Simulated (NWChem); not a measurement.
```
       SMILES        formula  geometry optimised at
-  ----------  -------------  ---------------------
A  [F][Ge][F]  GeF2, singlet          PBE0/def2-SVP
B  [F][Pb][F]  PbF2, singlet          PBE0/def2-SVP
C  [Te](Br)Br          TeBr2          PBE0/def2-SVP
D       F[C]F   CF2, singlet          PBE0/def2-SVP
```

Q: Rank by static isotropic polarisability, lowest first, as NWChem gives it at PBE0/def2-SVPD; def2 core potentials past Kr.

A: D (16.1 bohr³), A (29.6 bohr³), B (36.9 bohr³), C (87.0 bohr³)
